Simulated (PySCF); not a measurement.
C₃H₇O, SMILES CC(C)=[OH+], charge +1.

Coordinates come from a B3LYP-D3(BJ)/def2-SVP optimisation. The isomer is the one that the SMILES or the coordinates give; other isomers of the formula were not compared.

Two levels are set side by side: PBE/def2-TZVP (PySCF) and B3LYP/def2-TZVP (PySCF). Same geometry, gas phase. Differences are taken from unrounded values.

| quantity | B3LYP |
|---|---|
| orbital gap (eV) | 8.11 |
| highest occupied level (eV) | -16.27 |
| lowest empty level (eV) | -8.16 |
| mean polarisability (bohr³) | 37.5 |

Problem. What does PBE give, and how far is it from B3LYP? (The exact figures need the calculation; the answer reports its results.)

Solution. 
```json
[
 {"quantity": "orbital gap (eV)", "PBE": "5.92", "PBE minus B3LYP": "-2.20"},
 {"quantity": "highest occupied level (eV)", "PBE": "-14.89", "PBE minus B3LYP": "1.37"},
 {"quantity": "lowest empty level (eV)", "PBE": "-8.98", "PBE minus B3LYP": "-0.82"},
 {"quantity": "mean polarisability (bohr³)", "PBE": "38.6", "PBE minus B3LYP": "1.1"}
]
```

PBE's occupied levels lie high since its potential decays too fast outside the molecule; exact exchange lowers them and widens the gap. Differences between two approximate levels are no errors against the true value.

Rough cost on one machine, each run with all the roots and properties that it gave: B3LYP against PBE within a factor of 2.
